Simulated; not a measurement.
Minus the highest occupied eigenvalue as an estimate of the ionisation energy, Pt60+ to Pt77+. The LB94 potential has the -1/r tail that LDA and GGA lack but no energy functional. All-electron calculation, Dirac Kohn-Sham, LB94 model potential, spin-unpolarised, spherical densities, finite nucleus; open shells fill j = l - 1/2 first; Fermi nuclear charge, rms radius 5.427 fm. Program: a radial shooting solver on a logarithmic mesh with Libxc functionals.

species  configuration   HOMO  -e(HOMO) (eV)  <r> (bohr)  IE, NIST (eV)    kind
Pt60+             [Ar]  3p3/2         6514.9       0.177           6517  theory
Pt61+     [Ne] 3s2 3p5  3p3/2         6648.4       0.176           6646  theory
Pt62+     [Ne] 3s2 3p4  3p3/2         6782.7       0.175           6787  theory
Pt63+     [Ne] 3s2 3p3  3p3/2         6918.0       0.174           6918  theory
Pt64+     [Ne] 3s2 3p2  3p1/2         7532.1       0.161           7512  theory
Pt65+     [Ne] 3s2 3p1  3p1/2         7678.9       0.160           7660  theory
Pt66+         [Ne] 3s2  3s1/2         7991.1       0.170           7960  theory
Pt67+         [Ne] 3s1  3s1/2         8129.7       0.170           8100  theory
Pt68+             [Ne]  2p3/2        17512.8      0.0661          17540  theory
Pt69+     [He] 2s2 2p5  2p3/2        17870.9      0.0657          17890  theory
Pt70+     [He] 2s2 2p4  2p3/2        18231.2      0.0653          18280  theory
Pt71+     [He] 2s2 2p3  2p3/2        18593.6      0.0650          18630  theory
Pt72+     [He] 2s2 2p2  2p1/2          20853      0.0567          20840  theory
Pt73+     [He] 2s2 2p1  2p1/2          21267      0.0563          21280  theory
Pt74+         [He] 2s2  2s1/2          21884      0.0687          21840  theory
Pt75+         [He] 2s1  2s1/2          22219      0.0684        22205.7  theory
Pt76+             [He]  1s1/2          89114      0.0171        88955.1  theory
Pt77+              1s1  1s1/2          90447      0.0170        90659.8  theory

Reference values: NIST Atomic Spectra Database (exp. = measured, semi-emp. = semi-empirical, theory = theoretical value adopted there). Spin polarisation and multiplet splitting are left out.

Beside tabulated values, note that spin-unpolarised runs miss the spin-polarisation part of the exchange energy of open shells.

Cost: 18 timed runs behind this took 0.02 to 0.08 s of wall time each (median 0.06 s), on one thread (processor not recorded).
